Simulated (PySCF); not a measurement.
**Two-component Hartree-Fock for Pa⁵¹⁺ (protactinium, charge +51)**

Start: [Kr] 4d4; 4d3/2 filled at m_j = -3/2, -1/2, +1/2, +3/2. Calculated with PySCF 2.14 in an uncontracted even-tempered set (16 s from 7.7 bohr⁻², ratio 2.8; 14 p from 10 bohr⁻², ratio 2.8; 9 d from 10 bohr⁻², ratio 2.8; 3 f from 38 bohr⁻², ratio 3): generalised Hartree-Fock with the X2C-1e Hamiltonian and a Gaussian nucleus; one run each with spin-orbit coupling (SO) switched off, then screened by Boettger's factors.

| spinor shell | electrons | ε, spin-free (eV) | ε, screened SO (eV) | weight of nominal j (screened SO) | rms radius, screened SO (bohr) |
| --- | --- | --- | --- | --- | --- |
| 1s1/2 | 2 | -115944.7 | -115865.0 | 1.000 | 0.0155 |
| 2s1/2 | 2 | -23910.5 | -23881.8 | 1.000 | 0.0629 |
| 2p1/2 | 2 | -20430.3 | -23100.4 | 1.000 | 0.0527 |
| 2p3/2 | 4 | -20430.3 | -19463.1 | 1.000 | 0.0621 |
| 3s1/2 | 2 | -7988.8 | -7977.1 | 1.000 | 0.159 |
| 3p1/2 | 2 | -6996.8 | -7628.4 | 1.000 | 0.151 |
| 3p3/2 | 4 | -6996.8 | -6756.9 | 1.000 | 0.169 |
| 3d3/2 | 4 | -6119.1 | -6224.8 | 1.000 | 0.146 |
| 3d5/2 | 6 | -6119.1 | -6037.1 | 1.000 | 0.151 |
| 4s1/2 | 2 | -3632.9 | -3628.1 | 1.000 | 0.332 |
| 4p1/2 | 2 | -3269.4 | -3487.7 | 1.000 | 0.327 |
| 4p3/2 | 4 | -3269.4 | -3184.1 | 1.000 | 0.357 |
| 4d3/2 | 4 | -2945.2 | -2971.0 | 1.000 | 0.338 |

| quantity | spin-free | screened SO |
| --- | --- | --- |
| E (hartree) | -25283.91561 | -25366.95745 |
| M_J | 0 | 0 |
| ⟨J²⟩ | 4.001 | 0.000 |
| ⟨L²⟩ | 6.001 | 2.611 |
| ⟨S²⟩ | 6.000 | 2.611 |

Breit and QED terms are absent; they matter most for the inner s and p1/2 levels.

Densities and radii are taken from the X2C orbitals without a picture-change correction, which distorts them close to the nucleus.

Without spin-orbit coupling the j labels of p, d and f shells carry no meaning; the spin-free column gives the mean over the occupied spinors of each nl shell, and its ⟨J²⟩ belongs to a mixture of degenerate components.

Of two timed runs behind this, the shorter needed 8.8 s of wall time and the longer 21 s, on one thread of Arm Neoverse N1. The hosts were shared with other jobs. Work shared with other runs, such as the integrals, isn't counted.
